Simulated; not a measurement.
Born–Oppenheimer molecular dynamics of CH8AlClSi (12 atoms, charge 0, multiplicity 1). It starts from a rough guess of a transition structure, not a stationary point.

Computed with an electronic-structure code, UKS LDA/6-31G.

```yaml
ensemble: NVE (velocity Verlet)
time_step: 0.5 fs
steps_asked: 150
starting_velocities_drawn_for: 600 K
seed: 201381
```

First frame:

```xyz
12
Properties=species:S:1:pos:R:3
Al -0.874 -0.548 0.124
H -1.600 1.309 -0.094
C 0.027 -0.958 1.833
Cl -2.325 -1.594 -0.806
H -0.764 1.077 -0.559
Si 0.842 0.789 -1.491
H 0.998 -1.422 1.630
H 0.235 -0.042 2.391
H -0.525 -1.637 2.493
H 1.615 1.899 -0.898
H 1.892 -0.200 -1.809
H 0.479 1.325 -2.816
```

(1) What does the run give?

(2) What happens to the structure?

(3) How do temperature and energy run in time?

Results:

(1) The run went to its last step.

```
steps done                                               : 150
time covered                                             : 75 fs
mean temperature over the second half                    : 1240 K
spread of the potential energy over the second half      : 18.5 meV per atom
mean potential energy of the second half above the start : -69.0 meV per atom
```

The conserved energy stayed within 0.22 meV per atom of its start (net change 0.07 meV per atom), so the integration is sound. The kinetic energy rose, since the run started high on the potential surface and went downhill. It ends in pieces (CH6AlClSi + H2), so much of that is their flight and rotation, not heat. A run of 0.075 ps of so small a system gives no equilibrium averages. The orbitals were unrestricted but ended closed-shell. Limits of this set-up: no polarisation functions.

(2) The planned step would form Al1–Si6, H2–H5 and break Al1–H2, H5–Si6. These pairs go: Al1–Si6 2.71 → 2.59 Å, H2–H5 0.98 → 0.84 Å, Al1–H2 2.01 → 8.24 Å, H5–Si6 1.88 → 8.46 Å. In the last frame they stand as after the step (other bonds may differ from the relaxed reactants and products). Also parted: Al1–H5 1.77 → 7.84 Å. It ends as CH6AlClSi + H2. Pairs count as bonded within 1.25 times the sum of covalent radii (0.12 Å more for H–H). The details hang on the random start.

(3) 
```csv
time (fs),T (K),potential energy less start (eV),conserved less start (meV/atom)
0,600,0.000,0.00
2.5,687,-0.112,0.03
5,805,-0.266,-0.07
7.5,845,-0.315,0.12
10,1044,-0.575,-0.07
12.5,1132,-0.687,0.03
15,1229,-0.813,-0.03
17.5,1335,-0.952,-0.14
20,1385,-1.014,0.06
22.5,1491,-1.154,-0.18
25,1437,-1.083,-0.12
27.5,1315,-0.924,0.07
30,1261,-0.856,-0.14
32.5,1127,-0.681,0.03
35,1071,-0.608,0.04
37.5,1049,-0.582,-0.11
40,892,-0.375,0.20
42.5,974,-0.484,-0.02
45,1088,-0.630,0.01
47.5,1211,-0.789,0.07
50,1336,-0.953,-0.10
52.5,1403,-1.038,0.02
55,1463,-1.116,-0.04
57.5,1488,-1.149,-0.16
60,1418,-1.057,0.06
62.5,1389,-1.022,-0.15
65,1291,-0.894,-0.14
67.5,1189,-0.760,0.11
70,1271,-0.869,-0.22
72.5,1150,-0.710,-0.01
75,1099,-0.644,0.07
```

Time of the run: 7.9 min on 1 thread of Arm Neoverse V1, with other jobs on the host, peak memory 0.13 GiB.
